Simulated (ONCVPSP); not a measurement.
# PBE ONCV dataset for P, scalar-relativistic all-electron reference.

Input for ONCVPSP 4.0.1:

```
# ATOM AND REFERENCE CONFIGURATION
# atsym  z   nc   nv     iexc    psfile
  P 15.00    3    2        4      upf
#
#   n    l    f
    1    0    2.00
    2    0    2.00
    2    1    6.00
    3    0    2.00
    3    1    3.00
#
# PSEUDOPOTENTIAL AND OPTIMIZATION
# lmax
    2
#
#   l,   rc,      ep,       ncon, nbas, qcut
    0    1.50    0.00    4    9    4.60
    1    1.55    0.00    3    6    4.30
    2    1.65    0.23    4    7    5.10
#
# LOCAL POTENTIAL
# lloc, lpopt,  rc(5),   dvloc0
    4    5    1.40    0.00
#
# VANDERBILT-KLEINMAN-BYLANDER PROJECTORs
# l, nproj, debl
    0    2    1.80
    1    3    3.60
    2    2    3.20
#
# MODEL CORE CHARGE
# icmod, fcfact, rcfact
    1    0.45    0.00
#
# LOG DERIVATIVE ANALYSIS
# epsh1, epsh2, depsh
   -2.00    5.00    0.02
#
# OUTPUT GRID
# rlmax, drl
    6.00    0.01
#
# TEST CONFIGURATIONS
# ncnf
    4
# nvcnf
#   n    l    f
    2
    3    0    2.00
    3    1    2.00
#
    2
    3    0    2.00
    3    1    1.00
#
    2
    3    0    2.00
    3    1    0.00
#
    2
    3    0    1.00
    3    1    0.00
#
```

Command:

```bash
oncvpsp.x < P.dat > P.out
```

Resulting log (shortened: citation, most of the input echo, consistency checks and plot data are left out):

```
ONCVPSP  (Optimized Norm-Conservinng Vanderbilt PSeudopotential)
scalar-relativistic version 4.0.1

#   n    l    f        energy (Ha)
    1    0    2.00    -7.6591891E+01
    2    0    2.00    -6.3940627E+00
    2    1    6.00    -4.5750485E+00
    3    0    2.00    -5.1336413E-01
    3    1    3.00    -2.0237180E-01

Reference configufation results
  iterations    26
  all-electron total energy (Ha)   -3.41902143D+02

Begin loop to  construct optimized pseudo wave functions
and semi-local pseudopoentials for all angular momenta

   Wellstate for l =  0  n =  4
     eigenvalue =   1.2866
     asymptotic potential =   1.7866
     half-point radius =  2.7195

Calculating optimized projector #   1

 for l=   0

    Fraction of norm inside rc  0.322490
    Optimizing pswf for qcut=   4.61 a_B^-1,  ecut=  10.63 Ha
    Residual kinetic energy error=  5.71D-04 Ha

    Energy error per electron        Cutoff
         Ha          eV             Ha
         0.01000     0.27211        6.80
         0.00100     0.02721        9.87
         0.00010     0.00272       28.24
         0.00001     0.00027       91.85

Calculating optimized projector #   2

 for l=   0

    Fraction of norm inside rc  0.189352
    Optimizing pswf for qcut=   4.61 a_B^-1,  ecut=  10.63 Ha
    Residual kinetic energy error=  1.64D-03 Ha

    Energy error per electron        Cutoff
         Ha          eV             Ha
         0.01000     0.27211        8.37
         0.00100     0.02721       12.37
         0.00010     0.00272      116.05
         0.00001     0.00027      140.41

   Wellstate for l =  1  n =  5
     eigenvalue =   3.3976
     asymptotic potential =   3.8976
     half-point radius =  3.0426

   Wellstate for l =  1  n =  6
     eigenvalue =   6.9976
     asymptotic potential =   7.4976
     half-point radius =  2.8373

Calculating optimized projector #   1

 for l=   1

    Fraction of norm inside rc  0.212959
    Optimizing pswf for qcut=   4.31 a_B^-1,  ecut=   9.30 Ha
    Residual kinetic energy error=  2.07D-04 Ha

    Energy error per electron        Cutoff
         Ha          eV             Ha
         0.01000     0.27211        2.96
         0.00100     0.02721        4.40
         0.00010     0.00272       11.65
         0.00001     0.00027       38.73

Calculating optimized projector #   2

 for l=   1

    Fraction of norm inside rc  0.115843
    Optimizing pswf for qcut=   4.31 a_B^-1,  ecut=   9.30 Ha
    Residual kinetic energy error=  5.97D-03 Ha

    Energy error per electron        Cutoff
         Ha          eV             Ha
         0.01000     0.27211        7.48
         0.00100     0.02721       13.74
         0.00010     0.00272       56.13
         0.00001     0.00027       97.47

Calculating optimized projector #   3

 for l=   1

    Fraction of norm inside rc  0.098638
    Optimizing pswf for qcut=   4.31 a_B^-1,  ecut=   9.30 Ha
    Residual kinetic energy error=  1.07D-01 Ha

    Energy error per electron        Cutoff
         Ha          eV             Ha
         0.01000     0.27211       26.94
         0.00100     0.02721       84.64
         0.00010     0.00272      122.84

   Wellstate for l =  2  n =  3
     eigenvalue =   0.2300
     asymptotic potential =   0.7300
     half-point radius =  5.1363

   Wellstate for l =  2  n =  5
     eigenvalue =   3.4300
     asymptotic potential =   3.9300
     half-point radius =  3.1716

Calculating optimized projector #   1

 for l=   2

    Fraction of norm inside rc  0.134263
    Optimizing pswf for qcut=   5.10 a_B^-1,  ecut=  13.00 Ha
    Residual kinetic energy error=  1.96D-03 Ha

    Energy error per electron        Cutoff
         Ha          eV             Ha
         0.01000     0.27211        8.86
         0.00100     0.02721       15.09
         0.00010     0.00272       54.07
         0.00001     0.00027       64.49

Calculating optimized projector #   2

 for l=   2

    Fraction of norm inside rc  0.154090
    Optimizing pswf for qcut=   5.10 a_B^-1,  ecut=  13.00 Ha
    Residual kinetic energy error=  8.61D-02 Ha

    Energy error per electron        Cutoff
         Ha          eV             Ha
         0.01000     0.27211       19.58
         0.00100     0.02721       55.88
         0.00010     0.00272       77.01
         0.00001     0.00027       86.50

Construct Vanderbilt / Kleinmman-Bylander projectors

B matrix Hermiticity error, ll=   0
   1   2    1.1418E-04

  Orthonormal projector coefficients  6.1009E+00  9.9290E-01

B matrix Hermiticity error, ll=   1
   1   2   -1.5973E-04
   1   3    1.9118E-04
   2   3    1.8405E-04

  Orthonormal projector coefficients  1.9483E+01  2.6557E+00  4.9290E-01

B matrix Hermiticity error, ll=   2
   1   2   -6.4091E-05

  Orthonormal projector coefficients -4.4261E+00 -1.7778E+00

Model core correction analysis
  based on d2Exc/dn_idn_j

d2excae - all-electron derivatives

   -1.634354D-02   -9.195036D-03
   -9.911720D-03   -5.655929D-03

d2excps - pseudofunction derivatives with no core correction

   -1.894669D-02   -1.087553D-02
   -1.149707D-02   -6.593011D-03

rms 2nd derivative error    1.802215E-03

Polynomial model core charge

d2excps - pseudofunction derivatives with core correction

   -1.693983D-02   -9.633279D-03
   -1.035003D-02   -5.901822D-03

rms 2nd derivative error    4.472700E-04

Pseudoatom total energy   -6.444780

Diagnostic tests using Vanderbilt-Kleinman-Bylander pseudopotentials
  1 or more projectors used as specified by nproj input data

   l    rcore       rmatch      e in        delta e   norm test  slope test

   0   1.5082044   1.5539967  -0.5133641  -0.0000030   1.0000313   0.9998850
   0   1.5082044   1.5539967   1.2866359   0.0000049   1.0001730   1.0001730

   1   1.5539967   1.6011794  -0.2023718   0.0000045   1.0000114   0.9999585
   1   1.5539967   1.6011794   3.3976282  -0.0000528   1.0002909   1.0002909
   1   1.5539967   1.6011794   6.9976282   0.0011416   1.0000545   1.0000545

   2   1.6596935   1.7100854   0.2300000   0.0000074   1.0000305   1.0000305
   2   1.6596935   1.7100854   3.4300000   0.0000252   1.0001471   1.0001471

 Testing for bound ghosts
   n   l    E NL Schr. Eq   E Basis Diag.   E Cutoff

   1   0       -0.513367       -0.503848    152.45

   2   1       -0.202367       -0.173574     91.19

 Testing for highly-localized positive-energy ghosts
       l    <radius>/rc     E Basis Diag.   E Cutoff

       0        0.835807        5.800766    152.45  WARNING - GHOST(+)

Test configuration 0

   n   l     f        eae           eps        diff
   1   0  2.0000  -76.59189075
   2   0  2.0000   -6.39406272
   2   1  6.0000   -4.57504848
   3   0  2.0000   -0.51336413   -0.51336711   -2.98D-06
   3   1  3.0000   -0.20237180   -0.20236732    4.48D-06

    Total energies and differences
      AE_ref= -3.41902143D+02  AE_tst= -3.41902143D+02  dif=  0.00D+00
      PS_ref= -6.44478022D+00  PS_tst= -6.44478022D+00  dif= -2.58D-14
      PSP excitation error=  2.58D-14

Test configuration 1

   n   l     f        eae           eps        diff
   1   0  2.0000  -76.99054902
   2   0  2.0000   -6.78485345
   2   1  6.0000   -4.96658816
   3   0  2.0000   -0.85579034   -0.85559761    1.93D-04
   3   1  2.0000   -0.52239719   -0.52223899    1.58D-04

    Total energies and differences
      AE_ref= -3.41902143D+02  AE_tst= -3.41544589D+02  dif=  3.58D-01
      PS_ref= -6.44478022D+00  PS_tst= -6.08726280D+00  dif=  3.58D-01
      PSP excitation error=  3.63D-05

Test configuration 2

   n   l     f        eae           eps        diff
   1   0  2.0000  -77.48150135
   2   0  2.0000   -7.25895834
   2   1  6.0000   -5.44219278
   3   0  2.0000   -1.24787342   -1.24703927    8.34D-04
   3   1  1.0000   -0.89209700   -0.89133180    7.65D-04

    Total energies and differences
      AE_ref= -3.41902143D+02  AE_tst= -3.40840950D+02  dif=  1.06D+00
      PS_ref= -6.44478022D+00  PS_tst= -5.38399511D+00  dif=  1.06D+00
      PSP excitation error=  4.08D-04

Test configuration 3

   n   l     f        eae           eps        diff
   1   0  2.0000  -78.05541584
   2   0  2.0000   -7.80532563
   2   1  6.0000   -5.99094681
   3   0  2.0000   -1.67625132   -1.67403915    2.21D-03

    Total energies and differences
      AE_ref= -3.41902143D+02  AE_tst= -3.39748055D+02  dif=  2.15D+00
      PS_ref= -6.44478022D+00  PS_tst= -4.29242902D+00  dif=  2.15D+00
      PSP excitation error=  1.74D-03

Test configuration 4

   n   l     f        eae           eps        diff
   1   0  2.0000  -78.74429114
   2   0  2.0000   -8.45633806
   2   1  6.0000   -6.64442779
   3   0  1.0000   -2.14852655   -2.14388825    4.64D-03

    Total energies and differences
      AE_ref= -3.41902143D+02  AE_tst= -3.37836883D+02  dif=  4.07D+00
      PS_ref= -6.44478022D+00  PS_tst= -2.38448906D+00  dif=  4.06D+00
      PSP excitation error=  4.97D-03
```

The run took about 5.8 s on one core of a shared server CPU.
